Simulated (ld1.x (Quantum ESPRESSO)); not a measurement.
# Pseudopotential generation for polonium (Po): TM, PBE, scalar-relativistic.

| Property | Result |
| --- | --- |
| Element | polonium (Po) |
| Generator | ld1.x (Quantum ESPRESSO) 7.5 |
| Type | norm-conserving Troullier–Martins (Kleinman–Bylander form) |
| Functional | PBE |
| Relativity | scalar-relativistic |
| Frozen core | [Kr] 4d10 4f14 |
| Valence charge | 24 |
| Reference configuration | 5s2 5p6 5d10 6s2 6p3.5 (charge +0.5) |
| Partial waves | 5s (bound): rc 0.40 bohr; 5p (bound): rc 1.05 bohr; 5d (bound): rc 1.60 bohr |
| Local potential | all-electron potential smoothed inside 1.45 bohr (lloc = -1) |
| Core correction | Bessel-smoothed model core, default radius (core density twice the valence density) |

Occupied shells without a wave of their own: 6p, 6s. They enter only through the test configuration that unscreens the potential, and ld1.x also counts them in the model core charge.

All-electron outer shells of the reference configuration (PBE, scalar-relativistic, ld1.x):

```
shell  level (eV)  outermost node (bohr)  outermost maximum (bohr)
   4d     -463.05                   0.18                      0.38
   4f     -177.25                      –                      0.34
   5s     -176.03                   0.43                      0.76
   5p     -110.30                   0.47                      0.83
   5d      -37.33                   0.50                      0.99
   6s      -20.81                   0.96                      1.79
   6p       -9.17                   1.11                      2.27
```

**Question.** Does the generator finish with these settings?

**Answer.** No. ld1.x (Quantum ESPRESSO) 7.5 stopped with "run_pseudo: Errors in PS-KS equation": the pseudo-atom solver did not find the valence states with the expected number of nodes, which is the usual sign of a ghost state. The 5s radius of 0.40 bohr lies inside the outermost node of the all-electron wave at 0.43 bohr. Before that it printed "Warning: n=1, l=0 expected 0 nodes, found 1".

The run behind this lasted 4 s of wall time on one thread (processor not recorded).
